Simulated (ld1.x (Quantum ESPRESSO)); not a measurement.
PBE TM dataset for titanium (Ti), fully relativistic all-electron reference.

ld1.x (Quantum ESPRESSO) 7.5 was run on this input:

```
&input
   title='Ti', zed=22., rel=2, dft='PBE', iswitch=3,
   config='[Ar] 3d2 4s2 4p0', rel_dist='average',
   nld=5, rlderiv=2.35, eminld=-5.0, emaxld=5.0, deld=0.02
 /
 &inputp
   pseudotype=2, tm=.true., lloc=0,
   nlcc=.true., new_core_ps=.true., rcore=0.80,
   file_pseudopw='Ti.UPF', file_wfcaegen='ae.wfc', file_wfcncgen='nc.wfc', file_beta='beta', file_chi='chi'
 /
3
3P  2  1   6.00   0.00  0.95  0.95  0.0
3D  3  2   2.00   0.00  1.30  1.30  0.0
4S  1  0   2.00   0.00  2.15  2.15  0.0
 &test
   configts(1)='3p6 3d2 4s2 4p0'
 /
```

Command:

```bash
ld1.x < Ti.in > Ti.out
```

Output (shortened: banner, matrices, multipoles, cross overlaps and the repeated all-electron block are left out):

```
Program LD1 v.7.5
     --------------------------- All-electron run ----------------------------

     Ti
     dirac relativistic calculation

     atomic number is 22.00
     dft =PBE   lsd =0 sic =0 latt =0  beta=0.20 tr2=1.0E-14
     Exchange-correlation= PBE
                           (   1   4   3   4   0   0   0)
     mesh =1177 r(mesh) = 100.37945 a.u. xmin = -7.00 dx = 0.01250
     1 Ry =  13.60569312 eV, c = 137.03599908

     n l j   nl                  e(Ry)          e(Ha)          e(eV)
     Spin orbit split results
     1 0 0.5 1S 1( 2.00)      -357.7966      -178.8983     -4868.0710
     2 0 0.5 2S 1( 2.00)       -39.4555       -19.7277      -536.8193
     2 1 0.5 2P 1( 2.00)       -32.9272       -16.4636      -447.9968
     2 1 1.5 2P 1( 4.00)       -32.5029       -16.2514      -442.2244
     3 0 0.5 3S 1( 2.00)        -4.6027        -2.3014       -62.6231
     3 1 0.5 3P 1( 2.00)        -2.8880        -1.4440       -39.2933
     3 1 1.5 3P 1( 4.00)        -2.8397        -1.4198       -38.6355
     3 2 1.5 3D 1( 0.80)        -0.3151        -0.1576        -4.2874
     3 2 2.5 3D 1( 1.20)        -0.3117        -0.1559        -4.2413
     4 0 0.5 4S 1( 2.00)        -0.3283        -0.1641        -4.4663
     4 1 0.5 4P 1( 0.00)        -0.1091        -0.0545        -1.4841
     4 1 1.5 4P 1( 0.00)        -0.1071        -0.0536        -1.4573
     Averaged results
     1 0     1S 1( 2.00)      -357.7966      -178.8983     -4868.0710
     2 0     2S 1( 2.00)       -39.4555       -19.7277      -536.8193
     2 1     2P 1( 6.00)       -32.6443       -16.3222      -444.1485
     3 0     3S 1( 2.00)        -4.6027        -2.3014       -62.6231
     3 1     3P 1( 6.00)        -2.8558        -1.4279       -38.8548
     3 2     3D 1( 2.00)        -0.3131        -0.1565        -4.2597
     4 0     4S 1( 2.00)        -0.3283        -0.1641        -4.4663
     4 1     4P 1( 0.00)        -0.1078        -0.0539        -1.4662

     final scf error:  3.4E-15 reached in  24 iterations

     Etot =   -1707.148548 Ry,    -853.574274 Ha,  -23226.939254 eV

     Ekin =    1723.790016 Ry,     861.895008 Ha,   23453.357972 eV
     Encl =   -4060.971468 Ry,   -2030.485734 Ha,  -55252.331571 eV
     Eh   =     713.915104 Ry,     356.957552 Ha,    9713.309825 eV
     Exc  =     -83.882201 Ry,     -41.941100 Ha,   -1141.275479 eV

     normalization and overlap integrals

     s(1S/1S) =  1.000000  <r> =   0.0696  <r2> =    0.0065  r(max) =   0.0455
     s(2S/2S) =  1.000000  <r> =   0.3248  <r2> =    0.1248  r(max) =   0.2682
     s(2P/2P) =  1.000000  <r> =   0.2881  <r2> =    0.1025  r(max) =   0.2169
     s(2P/2P) =  1.000000  <r> =   0.2908  <r2> =    0.1043  r(max) =   0.2196
     s(3S/3S) =  1.000000  <r> =   1.0069  <r2> =    1.1699  r(max) =   0.8685
     s(3P/3P) =  1.000000  <r> =   1.0805  <r2> =    1.3769  r(max) =   0.9016
     s(3P/3P) =  1.000000  <r> =   1.0888  <r2> =    1.3979  r(max) =   0.9016
     s(3D/3D) =  1.000000  <r> =   1.6132  <r2> =    3.5545  r(max) =   0.9841
     s(3D/3D) =  1.000000  <r> =   1.6196  <r2> =    3.5848  r(max) =   0.9841
     s(4S/4S) =  1.000000  <r> =   3.5141  <r2> =   14.2515  r(max) =   2.9196
     s(4P/4P) =  1.000000  <r> =   4.8418  <r2> =   27.6700  r(max) =   3.7960
     s(4P/4P) =  1.000000  <r> =   4.8778  <r2> =   28.0808  r(max) =   3.8438

     ------------------------ End of All-electron run ------------------------

     --------------------- Generating NC pseudopotential ---------------------

      Generating local pot.: lloc=0, matching radius rcloc =   2.1500

      Computing core charge for nlcc:

       r > 0.81 : true rho core
      Core charge pseudized with two Bessel functions
      Integrated core pseudo-charge :   3.00

     Fully relativistic calculation: |psi|^2

     Wfc 3P LC norm =  0.99980963 SC norm =  0.00019024 missing  0.00000014

     Wfc 3P LC norm =  0.99981189 SC norm =  0.00018759 missing  0.00000051

     Wfc 3D LC norm =  0.99990166 SC norm =  0.00009830 missing  0.00000005

     Wfc 3D LC norm =  0.99990220 SC norm =  0.00009363 missing  0.00000417

      Wfc   3P  rcut= 0.960  Using Troullier-Martins method

      Wfc   3P  rcut= 0.960  Using Troullier-Martins method

      Wfc   3D  rcut= 1.296  Using Troullier-Martins method

      Wfc   3D  rcut= 1.296  Using Troullier-Martins method

     ------------------- End of pseudopotential generation -------------------

     Computing logarithmic derivative in   2.34604
     Computing logarithmic derivative in   2.34604
     Computing the partial wave expansion
       no projector for channel:   0
     R is outside the sphere for l=    1 j= 0.50
     R is outside the sphere for l=    1 j= 1.50
     R is outside the sphere for l=    2 j= 1.50
     R is outside the sphere for l=    2 j= 2.50

     ---------------------- Testing the pseudopotential ----------------------

     Ti
     dirac relativistic calculation

     atomic number is 22.00   valence charge is 10.00
     dft =PBE   lsd =0 sic =0 latt =0  beta=0.20 tr2=1.0E-14
     mesh =1177 r(mesh) = 100.37945 xmin = -7.00 dx = 0.01250

     n l  j  nl             e AE (Ry)       e PS (Ry)    De AE-PS (Ry)
     2 1 0.5 3P   1( 2.00)       -2.88801       -2.88794       -0.00006
     2 1 1.5 3P   1( 4.00)       -2.83966       -2.83976        0.00010
     3 2 1.5 3D   1( 0.80)       -0.31512       -0.31508       -0.00004
     3 2 2.5 3D   1( 1.20)       -0.31173       -0.31174        0.00002
     1 0 0.5 4S   1( 2.00)       -0.32827       -0.32827       -0.00000
     3 1 0.5 4P   1( 0.00)       -0.10908       -0.07868       -0.03039  !
     3 1 1.5 4P   1( 0.00)       -0.10711       -0.07789       -0.02923  !

     eps = 9.9E-15  iter = 13

     Etot =   -1707.148548 Ry,    -853.574274 Ha,  -23226.939254 eV
     Etotps =   -79.842574 Ry,     -39.921287 Ha,   -1086.313554 eV

     Ekin =      42.809613 Ry,      21.404807 Ha,     582.454462 eV
     Encl =    -106.167596 Ry,     -53.083798 Ha,   -1444.483730 eV
     Ehrt =      59.878479 Ry,      29.939240 Ha,     814.688213 eV
     Ecxc =     -16.380111 Ry,      -8.190055 Ha,    -222.862760 eV
     (Ecc =      -3.738523 Ry,      -1.869261 Ha,     -50.865191 eV)
     Epseu=     -59.982959 Ry,     -29.991480 Ha,    -816.109738 eV

     ---------------------- End of pseudopotential test ----------------------
```

Generation and configuration tests took about 1.8 s on one core of a shared server CPU.
